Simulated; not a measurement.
`O[SiH](F)[SiH2][SiH3]` and `O[SiH](F)[SiH2]Br` differ in one atom or group.

PBE0-D4/def2-TZVP geometries, multiplicity 1. Each molecule was computed in one conformer, which needn't be the lowest.

Scalar relativity is left out up to krypton. Spin–orbit coupling is left out; it splits and shifts lone-pair levels of the heavy atoms by tenths of an eV.

```
                                                                                  property  `O[SiH](F)[SiH2][SiH3]`
                                                   HOMO–LUMO gap (ωB97M-V/def2-TZVPP) / eV                    11.09
                                                         LUMO energy (PBE/def2-TZVPP) / eV                    -1.33
                                                       HOMO–LUMO gap (PBE/def2-TZVPP) / eV                     5.43
ideal-gas entropy at 298 K and 1 bar (rigid rotor, harmonic PBE0-D4/def2-TZVP) / J/(mol·K)                      404
                                          size of the dipole moment (B3LYP/def2-TZVPP) / D                     1.60
                                                        HOMO energy (PBE0/def2-TZVPP) / eV                    -7.93
```

(1) Give the same properties after the change, and the shifts. (Estimate.)

Answers

(1) The calculation gave: 
```csv
property,`O[SiH](F)[SiH2]Br`,shift
HOMO–LUMO gap (ωB97M-V/def2-TZVPP) / eV,10.78,-0.31
LUMO energy (PBE/def2-TZVPP) / eV,-2.03,-0.70
HOMO–LUMO gap (PBE/def2-TZVPP) / eV,4.88,-0.55
"ideal-gas entropy at 298 K and 1 bar (rigid rotor, harmonic PBE0-D4/def2-TZVP) / J/(mol·K)",380,-24
size of the dipole moment (B3LYP/def2-TZVPP) / D,1.35,-0.25
HOMO energy (PBE0/def2-TZVPP) / eV,-8.12,-0.19
```

With PBE0 the HOMO falls by 0.19 eV and the LUMO falls by 0.68 eV, so the gap narrows by about 0.49 eV. PBE moves the HOMO by -0.14 eV and ωB97M-V by -0.25 eV. The zero-point energy changes by -60.5 kJ/mol with -9 modes. Dipoles are sizes alone; their direction can turn. Modes under 60 cm⁻¹, often nearly free rotors, make the harmonic entropy too high.

B3LYP here is the variant with VWN-RPA as its local correlation; programs differ in this.

Wall-clock times of runs on species here (9 to 12 atoms): PBE0-D4/def2-TZVPP single point (2 runs), 3.1 to 4.2 s each; B97M-V/def2-TZVPP single point (2 runs), 8.5 to 11 s each; wB97M-V/def2-TZVPP single point (2 runs), 9.5 to 14 s each; PBE0-D4/def2-TZVP relaxation (2 runs), 53 to 57 s each; PBE0-D4/def2-TZVP vibrational analysis (2 runs), 2.5 to 3 min each. They ran on 4 threads of Intel Xeon Platinum 8375C (where recorded). Some hosts were shared, so the times are rough. The program was a development build.
